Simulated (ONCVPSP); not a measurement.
# LDA (Perdew-Zunger) ONCV dataset for plutonium, scalar-relativistic all-electron reference.

The input file (ONCVPSP 4.0.1):

```
# ATOM AND REFERENCE CONFIGURATION
# atsym  z   nc   nv     iexc    psfile
  Pu 94.00   13    4        3      upf
#
#   n    l    f
    1    0    2.00
    2    0    2.00
    2    1    6.00
    3    0    2.00
    3    1    6.00
    3    2   10.00
    4    0    2.00
    4    1    6.00
    4    2   10.00
    4    3   14.00
    5    0    2.00
    5    1    6.00
    5    2   10.00
    5    3    6.00
    6    0    2.00
    6    1    6.00
    7    0    2.00
#
# PSEUDOPOTENTIAL AND OPTIMIZATION
# lmax
    3
#
#   l,   rc,      ep,       ncon, nbas, qcut
    0    1.85    0.00    3    7    6.50
    1    2.10    0.00    3    5    6.50
    2    2.15    0.43    4    8    4.00
    3    1.50    0.00    5   10   12.40
#
# LOCAL POTENTIAL
# lloc, lpopt,  rc(5),   dvloc0
    4    2    1.45    0.00
#
# VANDERBILT-KLEINMAN-BYLANDER PROJECTORs
# l, nproj, debl
    0    2    0.50
    1    2    0.90
    2    1    4.00
    3    2    3.10
#
# MODEL CORE CHARGE
# icmod, fcfact, rcfact
    1    0.55    0.00
#
# LOG DERIVATIVE ANALYSIS
# epsh1, epsh2, depsh
   -3.00    5.00    0.02
#
# OUTPUT GRID
# rlmax, drl
    6.00    0.01
#
# TEST CONFIGURATIONS
# ncnf
    4
# nvcnf
#   n    l    f
    4
    5    3    6.00
    6    0    2.00
    6    1    6.00
    7    0    1.00
#
    4
    5    3    6.00
    6    0    2.00
    6    1    6.00
    7    0    0.00
#
    4
    5    3    5.00
    6    0    2.00
    6    1    6.00
    7    0    0.00
#
    5
    5    3    6.00
    6    0    2.00
    6    1    6.00
    7    0    1.50
    6    2    0.50
#
```

Command:

```bash
oncvpsp.x < Pu.dat > Pu.out
```

Resulting log (shortened: citation, most of the input echo, consistency checks and plot data are left out):

```
ONCVPSP  (Optimized Norm-Conservinng Vanderbilt PSeudopotential)
scalar-relativistic version 4.0.1

test_data: must have ncon+3 <= nbas <= ncon+5, l=   1
 for nproj=2
ERROR: test_data found   1 ERROR; stopping
```

The run stopped because the input breaks a rule of the program on the basis size: nbas must lie between ncon + 3 and ncon + 5.

The run took about 0.01 s on one core of a shared server CPU.
